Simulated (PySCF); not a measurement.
Species: fac-Mo(tacn)(CO)3, C₉H₁₅MoN₃O₃ (singlet state).
Bonds: Mo1–N2, Mo1–N5, Mo1–N8, Mo1–C26, Mo1–C28, Mo1–C30, N2–C3, N2–C10, C3–C4, C4–N5, N5–C6, C6–C7, C7–N8, N8–C9, C9–C10, C26–O27, C28–O29, C30–O31. Hydrogens: H11 on N2; H12, H13 on C3; H14, H15 on C4; H16 on N5; H17, H18 on C6; H19, H20 on C7; H21 on N8; H22, H23 on C9; H24, H25 on C10.

Computed by this run: PBE0-D3(BJ)/def2-SVP geometry optimisation, gas phase, def2 core potentials past Kr (PySCF 2.14.0); density fitting, grid level 1; the optimiser is geomeTRIC in internal coordinates, started from a GFN2-xTB structure with every atom displaced at random (about 0.03 Å).

Step 0: E = -22007.9264 eV
```
atom  x, y, z in Å  |  force x, y, z in eV/Å
Mo1    -0.7703   -0.7969   -0.8452   -3.490   4.493  -1.065
N2     -0.6554    1.4304   -0.6506    0.154   0.423   1.877
C3      0.6551    1.8433   -1.0074    3.421   0.826   1.067
C4      1.8620    0.8973   -0.4126  -10.356  -1.407   2.195
N5      1.3378   -0.5149   -0.6205    1.100   2.516   3.350
C6      1.6802   -1.3619    0.5021    1.273  -0.629   0.615
C7      0.7327   -1.2357    1.6986   -0.927  -0.202  -0.156
N8     -0.4579   -0.4867    1.3159   -2.816  -0.909   2.091
C9     -0.5611    0.9040    1.8294    2.805  -0.156  -5.122
C10    -1.1304    1.7962    0.7074    1.924   0.176  -0.126
H11    -1.2954    1.8423   -1.2994   -0.574   0.100  -0.541
H12     0.9507    2.8795   -0.6191   -0.599  -0.656  -0.530
H13     0.7117    1.8548   -2.1019    0.208  -0.041  -0.086
H14     2.6794    1.1016   -0.8652    6.426   1.325  -3.344
H15     1.8833    1.0491    0.6665    0.474   0.236   0.088
H16     1.7449   -0.8172   -1.4242    1.562  -1.687  -3.007
H17     2.7286   -1.1703    0.8568   -0.354  -0.233  -0.223
H18     1.6023   -2.3816    0.1477    0.222  -0.557  -0.201
H19     1.2012   -0.7636    2.5513    0.494   0.278   0.607
H20     0.3520   -2.2151    2.0395    0.543  -0.027  -0.212
H21    -1.3679   -0.9948    1.6461    2.337   0.956  -0.839
H22    -1.1572    0.9388    2.6421   -1.981   0.405   3.413
H23     0.4710    1.2587    1.9799   -0.229  -0.070   0.731
H24    -0.9015    2.8618    0.9123   -0.132  -0.085   0.118
H25    -2.1628    1.6508    0.6699   -2.246  -0.081  -0.010
C26    -0.9254   -0.7293   -2.7764    0.857  -0.495   7.608
O27    -0.9217   -0.8647   -3.8684   -0.374  -0.337  -8.406
C28    -2.7291   -0.7563   -0.8660    0.618  -0.919  -0.033
O29    -3.8847   -0.8350   -0.9472   -0.553   0.372   0.081
C30    -0.9003   -2.6007   -0.9444    0.384  -4.917   0.291
O31    -0.9331   -3.7948   -0.9233   -0.172   1.302  -0.231
```

Step 1: E = -22010.2774 eV
```
atom  x, y, z in Å  |  force x, y, z in eV/Å
Mo1    -0.8724   -0.8067   -0.9028   -1.217   0.214  -1.321
N2     -0.6454    1.5038   -0.6189   -0.270   0.004   0.321
C3      0.7071    1.8913   -0.9613    1.211  -0.205   0.255
C4      1.7813    0.9166   -0.3964   -1.976  -0.384  -0.286
N5      1.3637   -0.5089   -0.5924    0.800   0.536   0.203
C6      1.7330   -1.3731    0.5355    0.054  -0.015   0.044
C7      0.7451   -1.2259    1.7141   -0.359   0.257  -0.053
N8     -0.4753   -0.4807    1.3313   -0.043  -0.008   0.563
C9     -0.5438    0.9254    1.8070    0.189  -0.251  -1.184
C10    -1.1235    1.8545    0.7299    0.216  -0.339  -0.129
H11    -1.2808    1.9403   -1.2807   -0.044  -0.161  -0.118
H12     0.9861    2.9024   -0.5847   -0.207  -0.061  -0.142
H13     0.8036    1.9050   -2.0558   -0.164   0.002  -0.040
H14     2.7294    1.1205   -0.8873    0.527   0.123   0.100
H15     1.8235    1.0871    0.6831    0.541   0.039   0.049
H16     1.8221   -0.8548   -1.4297   -0.083  -0.158  -0.088
H17     2.7631   -1.1666    0.8922   -0.047  -0.032  -0.075
H18     1.7026   -2.4108    0.1775    0.015   0.045  -0.082
H19     1.2336   -0.7340    2.5730   -0.014  -0.006   0.023
H20     0.4369   -2.2242    2.0518    0.041  -0.022  -0.023
H21    -1.3068   -0.9705    1.6556    0.128  -0.115   0.012
H22    -1.1531    0.9910    2.7121    0.087   0.172   0.340
H23     0.4872    1.2509    1.9966   -0.104   0.004   0.458
H24    -0.8686    2.9032    0.9737   -0.091   0.016   0.109
H25    -2.2154    1.7496    0.7038   -0.068   0.041   0.003
C26    -0.9886   -0.8460   -2.8762    0.395  -0.231   2.404
O27    -1.0306   -0.9278   -4.0214   -0.155   0.080  -1.650
C28    -2.8265   -0.8444   -0.9548    0.550  -0.172   0.001
O29    -3.9882   -0.8934   -1.0326   -0.141   0.110   0.084
C30    -0.9597   -2.7514   -0.9749    0.242  -0.875   0.343
O31    -1.0009   -3.9331   -0.9736   -0.014   1.391  -0.120
```

Q: Estimate the geometry and energy of step 2. (The exact step hangs on the optimiser's Hessian estimate; all steps are aligned on step 1, rigid shifts and turns removed.)

A: E = -22010.4808 eV, largest force 0.458 eV/Å
```
atom  x, y, z in Å  |  force x, y, z in eV/Å
Mo1    -0.8897   -0.7814   -0.9147   -0.021   0.161  -0.143
N2     -0.6438    1.4951   -0.6250   -0.119   0.102   0.143
C3      0.7225    1.8724   -0.9691    0.194   0.048  -0.090
C4      1.7642    0.9110   -0.4110   -0.304  -0.266  -0.086
N5      1.3722   -0.4998   -0.5956    0.449   0.008  -0.029
C6      1.7304   -1.3651    0.5341   -0.152   0.009  -0.039
C7      0.7293   -1.2240    1.7120   -0.047   0.105  -0.100
N8     -0.4933   -0.4907    1.3415    0.236   0.058   0.251
C9     -0.5543    0.9120    1.7964   -0.118  -0.147  -0.391
C10    -1.1269    1.8351    0.7185    0.012  -0.109  -0.019
H11    -1.2790    1.9139   -1.3010    0.027  -0.107  -0.013
H12     0.9780    2.8917   -0.6223   -0.042   0.085  -0.020
H13     0.7911    1.8721   -2.0668   -0.058  -0.012  -0.013
H14     2.7371    1.1096   -0.8934    0.000   0.092   0.183
H15     1.8707    1.0820    0.6667    0.230   0.062   0.030
H16     1.8201   -0.8645   -1.4377   -0.196   0.006   0.120
H17     2.7595   -1.1663    0.8872    0.029   0.004   0.025
H18     1.7021   -2.3971    0.1583   -0.008   0.025   0.016
H19     1.2131   -0.7374    2.5787   -0.016  -0.036  -0.030
H20     0.4362   -2.2305    2.0375    0.015  -0.025   0.005
H21    -1.3099   -0.9951    1.6621   -0.140  -0.124   0.112
H22    -1.1606    1.0012    2.7149    0.104   0.077  -0.025
H23     0.4655    1.2321    2.0425    0.013   0.021   0.150
H24    -0.8886    2.8827    0.9852   -0.048   0.037   0.017
H25    -2.2238    1.7303    0.6857    0.100   0.010   0.019
C26    -0.9706   -0.8390   -2.8429   -0.026  -0.088   0.376
O27    -1.0181   -0.8833   -4.0036    0.020   0.045  -0.455
C28    -2.8162   -0.8298   -0.9511   -0.030  -0.048  -0.100
O29    -3.9816   -0.8557   -0.9986   -0.123   0.034   0.080
C30    -0.9330   -2.7129   -0.9459   -0.015   0.042   0.034
O31    -0.9640   -3.8796   -0.9491    0.034  -0.071  -0.007
```

The energy changes by -0.2034 eV. The first-order estimate −F·Δx gives -0.3454 eV and the mean of the old and new forces, exact on a quadratic surface, -0.2008 eV. The step makes an angle of 68° with the force vector and moves no atom by more than 0.069 Å.

What follows is the cost of the whole optimisation. Hardware: an Intel Xeon Platinum 8259CL at 2.50 GHz with 2 threads, on a shared host. Cost: 11 min wall, 25 min CPU, 3.2 GiB resident at most.
